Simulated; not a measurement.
The same path of H5NSi + H5NSi (14 atoms, charge 0, multiplicity 1) was run twice with different band settings. Lost on the way: Si1–N2, N8–H14. Made: Si1–N8, N2–H14.

Method: RKS r2SCAN-D4/cc-pVDZ.

Relaxed end points:

```xyz
14
Properties=species:S:1:pos:R:3
Si -0.448 0.538 0.036
N -0.279 0.111 1.744
H -1.157 -0.063 2.234
H 0.250 0.785 2.300
H 0.931 0.725 -0.508
H -1.245 1.783 -0.243
H -1.131 -0.611 -0.635
N 1.558 -2.448 1.496
H 1.258 -2.964 0.669
Si 3.226 -1.921 1.483
H 4.108 -3.128 1.376
H 3.647 -0.971 0.386
H 3.482 -1.221 2.784
H 0.882 -1.692 1.666
```

```xyz
14
Properties=species:S:1:pos:R:3
Si 0.711 -0.039 -0.787
N -0.383 -0.757 3.082
H -0.292 -1.618 3.627
H -1.385 -0.670 2.896
H 1.807 0.227 -1.773
H -0.035 1.234 -0.508
H -0.266 -0.984 -1.437
N 1.427 -0.636 0.689
H 0.782 -0.674 1.504
Si 2.880 -1.583 0.886
H 2.692 -3.071 0.738
H 3.885 -1.147 -0.136
H 3.431 -1.356 2.265
H -0.173 -0.004 3.743
```

Common settings: movable images 5; climbing image yes; spring 5.0 eV/Å²; optimiser quadratic models (default); start path through a guess of the saddle point; iteration limit 60; end points relaxed.

| run | force threshold |
| --- | --- |
| 1 | 0.03 eV/Å |
| 2 | 0.5 eV/Å |

Task: What does each run give, and how far can it be trusted?

Result: Run 1: converged after 31 iterations, highest image 1.144 eV above the first end. A vibrational analysis at the climbing image gives one clearly imaginary mode, 835i cm⁻¹: a first-order saddle point.
Run 2: converged after 14 iterations, highest image 1.336 eV above the first end. The threshold of 0.5 eV/Å is loose, so the images may lie well off the minimum-energy path. Neighbouring images differ by up to 1.3 eV, so the band resolves the path poorly. The order of the point at the top wasn't checked.
The orbitals stay closed-shell, which can raise the energy where a bond breaks towards radicals; this wasn't checked here.

Wall times: r2SCAN-D4/cc-pVDZ relaxation (2 runs, 14 atoms), 18 s each; r2SCAN-D4/cc-pVDZ vibrational analysis, 40 s; r2SCAN-D4/cc-pVDZ path search (2 runs, 14 atoms), 57 s to 1.9 min each. They ran on 4 threads of AMD EPYC 9R45 (Zen 5). Launch command: `dft run input.yaml --threads 4 --pin off --max-ram 5120MiB --backend cpu --events-out ev --progress --plain --runs-dir out`. The times give a sense of scale, and aren't a controlled comparison. The hosts were shared with other jobs. The program was a development build.
